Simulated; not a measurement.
`PN1C[SiH2]1`. Charge 0, multiplicity 1.

Cartesian coordinates in Å:
```
P -1.270 -1.473 -0.409
N -0.024 -0.336 -0.439
C 0.799 0.219 0.662
Si 0.334 1.300 -0.749
H -1.876 -1.187 0.857
H -0.559 -2.586 0.126
H 1.788 -0.225 0.765
H 0.283 0.348 1.616
H 1.240 1.612 -1.876
H -0.715 2.328 -0.554
```

**Question.** What are the harmonic wavenumbers in cm⁻¹ at PBE0-D4/def2-TZVP (finite differences of forces, unscaled)? (An estimate is asked.)

**Answer.** The calculation gave: 79, 225, 244, 496, 509, 635, 672, 740, 814, 829, 902, 939, 981, 1091, 1100, 1142, 1204, 1463, 2245, 2262, 2309, 2357, 3069, 3151.

**Question.** Is this a minimum?

**Answer.** Yes, all 24 modes are real.

**Question.** Give the ideal-gas thermochemistry at 298.15 K and 1 bar (rigid rotor, harmonic oscillator; point group C1, symmetry number 1).

**Answer.** Zero-point energy 176.2 kJ/mol; H(298) − E = 193.9 kJ/mol; entropy 319.1 J/(mol·K), of which translation 165.1, rotation 108.3, vibration 45.6; G(298) − E = 98.8 kJ/mol. Modes under 100 cm⁻¹ are hindered rotations or soft bends, so the harmonic entropy is rough.

Wall-clock times of runs on this molecule (10 atoms): PBE0-D4/def2-TZVP relaxation, 45 s; PBE0-D4/def2-TZVP vibrational analysis, 3.1 min. They ran on 2 threads of Arm Neoverse V1. The hosts were shared, and the program was a development build.
